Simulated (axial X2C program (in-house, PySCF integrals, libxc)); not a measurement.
## LvF: bond constants with and without spin–orbit coupling

Calculated with an axial X2C code built on PySCF integrals. Spin-free means the one-electron spin-free X2C Hamiltonian; two-component (2c) means X2C with spin–orbit coupling and atomic mean-field two-electron Coulomb and Gaunt terms, so the difference of the two also holds small scalar two-electron terms. Basis: Lv dyall-cv3z [14s16p11d8f1g], F dyall-av3z [7s6p3d2f] (cores contracted in-house); Gaussian nuclei, density fitting, unrestricted open shells. Masses: Lv 293 u (mass number), F 18.998 u.

State, spin-free: M_S = 1/2, Λ = 1 (beyond evenly filled blocks: π+α, π+β, π-α); electrons by block: σα: 21, σβ: 21, π+α: 13, π+β: 13, π-α: 13, π-β: 12, δ+α: 6, δ+β: 6, δ-α: 6, δ-β: 6, φ+α: 2, φ+β: 2, φ-α: 2, φ-β: 2. Fragments: Lv + F.

State, 2c: Ω = 3/2 (⟨Sz⟩ = 0.55, ⟨Lz⟩ = 0.95 at PBE0); electrons by block: 1/2: 34, -1/2: 34, 3/2: 19, -3/2: 18, 5/2: 8, -5/2: 8, 7/2: 2, -7/2: 2. Fragments: Lv + F.

| Hamiltonian | level | Re (Å) | ωe (cm⁻¹) | ωexe (cm⁻¹) | Be (cm⁻¹) | De (eV) | D0 (eV) | k (mdyn/Å) | μ (D) |
| --- | --- | --- | --- | --- | --- | --- | --- | --- | --- |
| spin-free | PBE0 | 2.115 | 543.6 | 2.24 | 0.2112 | 3.31 | 3.28 | 3.11 | -3.60 |
| spin-free | BLYP | 2.163 | 498.9 | 2.25 | 0.2019 | 3.82 | 3.79 | 2.62 | -3.48 |
| 2c | PBE0 | 2.254 | 434.1 | 1.97 | 0.186 | 3.75 | 3.72 | 1.98 | -5.64 |
| 2c | HF | 2.270 | 426.7 | 1.92 | 0.1833 | 1.85 | 1.82 | 1.91 | -6.70 |
| 2c | BLYP | 2.303 | 401.1 | 1.96 | 0.1782 | 4.13 | 4.11 | 1.69 | -5.43 |

Dipoles are positive if F is the positive end.

The state is a single determinant with fixed occupations, the lowest that a limited PBE0 search found. Dissociation energies refer to the lowest single-determinant-based atoms at the same level and basis. Density functionals use the spin component along the axis (collinear). In 2c an atomic determinant is not the ground J level, so De misses part of the atomic spin–orbit lowering. This holds for PBE0, BLYP. The functionals have no current-density term, which raises determinants with orbital currents, atoms included. The determinant is spin-polarised beyond a pure state at some levels (its spin-free form has ⟨S²⟩ too high), which makes Re and μ there less reliable.

No reliable constants came from CCSD (2c), CCSD (spin-free), CCSD(T) (2c), CCSD(T) (spin-free), HF (spin-free), MP2 (2c), MP2 (spin-free): no minimum in range, unconverged points, a curve that is not smooth, a change of character along it, or the two Hamiltonians disagreeing along it.

Rough cost a point (2c) on 1 thread(s) of a shared host, integrals apart: PBE0 1.3 s, HF 1.1 s, BLYP 0.6 s.

The whole task took 5.1 min on 1 thread of Intel(R) Xeon(R) Processor @ 2.30GHz, with other jobs on the host.
